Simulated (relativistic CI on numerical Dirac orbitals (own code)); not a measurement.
Calculated at this level of theory: Dirac-Coulomb-Breit CI, orbitals from a KLI potential per configuration, model QED, unscaled Slater integrals (own radial code, finite nucleus).

The strongest absorption lines from the ground level of an ion, among the configurations computed and to levels below about 42600 eV (vacuum wavelength in nm, gf): 0.03654 (0.21), 0.04508 (0.13), 0.04576 (0.86), 0.04910 (0.29), 0.05045 (0.027), 0.15189 (0.52).

Q: Which ion is it?
A. Cm⁹⁰⁺
B. Rf⁹⁸⁺
C. Cn¹⁰⁶⁺
D. Ra⁸²⁺

A: B. Rf⁹⁸⁺ has 6 electrons and the ground level 2s2 2p2 3P_0; the strongest line goes to 2s2 2p 3d 3D°_1. The pattern of lines fixes the number of electrons, and along that sequence the line energies rise steadily with the charge (about as its square where n changes within one kind of shell, about linearly where n is kept but much faster in heavy ions where fine structure, which grows about as Z⁴, sets the gap, and irregularly where shells cross), which fixes Z. Configurations outside the model, such as inner-shell arrays, can give stronger lines. At this charge energies of transitions that change n are usually good to better than 1 %, and those within a shell (Δn = 0) to a few per cent.

LS names give the leading component of a level, which can be under half, so a name can repeat, a term be missing and a line seem to break the LS rules.

The calculation behind this took 2 s of wall time on one thread (processor not recorded).
